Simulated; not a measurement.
Reactions of CClF2GeN, SMILES `N#[C][Ge]([F])([F])[Cl]`.

Computed with an electronic-structure code on PBE0-D4/def2-TZVP structures; ΔE is electronic, products minus reactants. CCSD(T)/CBS is the MP2 limit (def2-TZVPP, def2-QZVPP) plus CCSD(T) − MP2 in def2-TZVPP, frozen cores. This one scheme is used for every species. DFT in def2-TZVPP. For Ge outer-core shells are correlated without core-valence functions, which leaves a few kJ/mol of doubt a bond. Scalar relativity is left out up to krypton.

```tsv
reaction	CCSD(T)/CBS(def2) (eV)
`N#[C][Ge]([F])([F])[Cl]` + HCl → `[F][Ge]([F])([Cl])[Cl]` + `C#N`	-0.70
`N#[C][Ge]([F])([F])[Cl]` + H₂ → `N#[C][GeH]([F])[Cl]` + H–F	?
`N#[C][Ge]([F])([F])[Cl]` + CH₄ → `[CH3][Ge]([F])([F])[Cl]` + `C#N`	?
`N#[C][Ge]([F])([F])[Cl]` + HCl → `N#[C][Ge]([F])([Cl])[Cl]` + H–F	-0.13
`N#[C][Ge]([F])([F])[Cl]` + `C#N` → `N#[C][Ge]([F])([F])[C]#N` + HCl	0.73
`N#[C][Ge]([F])([F])[Cl]` + H–F → `N#[C][Ge]([F])([F])[F]` + HCl	0.14
```

Question: Fill in the missing values. (An estimate is asked.)

Answer: Computed: `N#[C][Ge]([F])([F])[Cl]` + H₂ → `N#[C][GeH]([F])[Cl]` + H–F: +0.29 eV; `N#[C][Ge]([F])([F])[Cl]` + CH₄ → `[CH3][Ge]([F])([F])[Cl]` + `C#N`: -0.19 eV.

Largest T1 diagnostic: 0.014, for `C#N`.

Wall times of runs on species here (2 to 8 atoms): CCSD(T)/def2-QZVPP single point (5 runs), 0.15 to 4.8 s each on 2 threads; PBE0-D4/def2-TZVP vibrational analysis (12 runs), 0.15 s to 2.1 min each on 2 to 4 threads. They ran on various Arm Neoverse and Intel Xeon processors (where recorded). Some hosts were shared, so the times are rough. The program was a development build.
